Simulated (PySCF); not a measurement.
sulfur difluoride (F₂S), singlet, geometry from GFN2-xTB; TPSS/6-311G** (PySCF).

Starting point, a job that works:

Here is a job for PySCF.
```python
from pyscf import gto, scf, dft

mol = gto.Mole()
mol.atom = '''
F 
S  1 1.632655
F  2 1.632655 1 97.391264
'''
mol.basis = '6-311g**'
mol.charge = 0
mol.spin = 0
mol.verbose = 4
mol.build()

mf = dft.RKS(mol)
mf.xc = 'tpss'
mf.kernel()
```

It converges to -597.90727 Eh.

Edit:
```diff
 mol.charge = 0
-mol.spin = 0
+mol.spin = 1
 mol.build()
```

Question: Predict the outcome of the edited job.

Answer: spin was given the multiplicity 2S+1, but PySCF reads 2S. The program stops before any SCF cycle: `RuntimeError: Electron number 34 and spin 1 are not consistent`.

Edit:
```diff
 mol.charge = 0
-mol.spin = 0
+mol.spin = 2
 mol.build()
-mf = dft.RKS(mol)
+mf = dft.UKS(mol)
 mf.xc = 'tpss'
```

Question: What happens when this is run?

Answer: The spin was typed as 2, another state of the same parity. The run ends without an error, but with the wrong result: -597.82017 Eh against -597.90727 Eh for the correct input (54.65 kcal/mol). Signs: electrons (alpha, beta) 18, 16 in place of 17, 17; <S^2> 2.00 in place of 0.00.

Edit:
```diff
 mf = dft.RKS(mol)
-mf.xc = 'tpss'
+mf0 = mf
+mf = mf0.density_fit(auxbasis='def2-universal-jkfit')
+mf0.xc = 'tpss'
 mf.kernel()
```

Question: Predict the outcome of the edited job.

Answer: xc was set on the first object after density_fit() had made a second one. The run ends without an error, but with the wrong result: -595.25627 Eh against -597.90727 Eh for the correct input (2.65 Eh). Signs: functional in use LDA,VWN in place of tpss.
